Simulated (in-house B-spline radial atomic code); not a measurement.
Ionising the radium ion Ra³⁺ with different functionals

Computed with an all-electron radial atomic-structure program (B-spline basis): four-component Dirac-Coulomb Hamiltonian, Fermi nucleus of rms radius 5.7211 fm, spin-restricted, spherical fractional occupations for the functionals, and exact exchange of hybrids averaged over the configuration. The ionisation energy is the difference of two self-consistent energies, [Xe] 4f14 5d10 6s2 6p5 → [Xe] 4f14 5d10 6s2 6p4, without Breit or QED terms; ε is the level of the shell that loses the electron (mean over j). The electron is taken from both j subshells in proportion to 2j + 1, so the result is a j average, not the step between ground levels.

| method | rung | ΔSCF (eV) | -ε(6p) (eV) |
| --- | --- | --- | --- |
| B3LYP | global hybrid | 44.91 | 40.65 |
| HSE06 | range-separated hybrid | 44.86 | 40.51 |
| LC-wPBE | range-separated hybrid | 44.93 | 43.86 |
| CAM-B3LYP | range-separated hybrid | 44.91 | 42.39 |

Among the functionals, which spreads more, the ΔSCF values or the orbital energies?

The orbital energies: ΔSCF values span about 0.07 eV and the orbital energies 3.35 eV; here energy differences depend much less on the functional than eigenvalues do.

How do they compare with the NIST value?

NIST lists 41 eV ± 1.7 (tabulated theory, ground level to ground level). Errors run from +3.86 to +3.93 eV. The correlated functionals all miss on the same side by more than they spread, so the cause is common to them (Breit-QED terms, spin polarisation, the choice among j levels, multiplet and fine-structure energies, or a listed next ion that isn't the cheapest removal here) and closeness doesn't rank the functionals.

Run times: 4 timed runs behind this took 5.3 to 24 s of wall time each, on one thread (processor not recorded).
